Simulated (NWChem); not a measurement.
Species: GaH₂SClF₂; SMILES of its parts S.[F][Ga]([F])[Cl]

```xyz
7

Ga     0.4683     0.1773    -0.0235
F      1.3505    -0.0771     1.4721
F      1.3064    -0.1633    -1.5273
Cl    -1.0526     1.7253    -0.0457
S     -0.9533    -1.9483     0.0579
H     -1.7757    -1.5210     1.0402
H     -1.7998    -1.5798    -0.9278
```
Atoms are numbered in this order, from 1.

Results from NWChem. Pople sets run with spherical d functions. Structure relaxed at the B3LYP/6-31G* (spherical d) level. GIAO values for the isolated, static molecule; σ is the absolute isotropic shielding, δ = σ(reference) − σ with the isolated reference molecule computed at the same levels (19F: trichlorofluoromethane, 1H: tetramethylsilane).

For level B3LYP/6-31G*:

* **σ Ga1 (ppm)**: 1762.4
* **δ F2 (ppm)**: -134.3
* **σ Cl4 (ppm)**: 938.0
* **δ H6 (ppm)**: 2.34

Task: What are these values for level PBE/pcSseg-1?

Result: 
| Item | Value |
|---|---|
| σ Ga1 (ppm) | 1517.1 |
| δ F2 (ppm) | -170.9 |
| σ Cl4 (ppm) | 886.4 |
| δ H6 (ppm) | 2.70 |
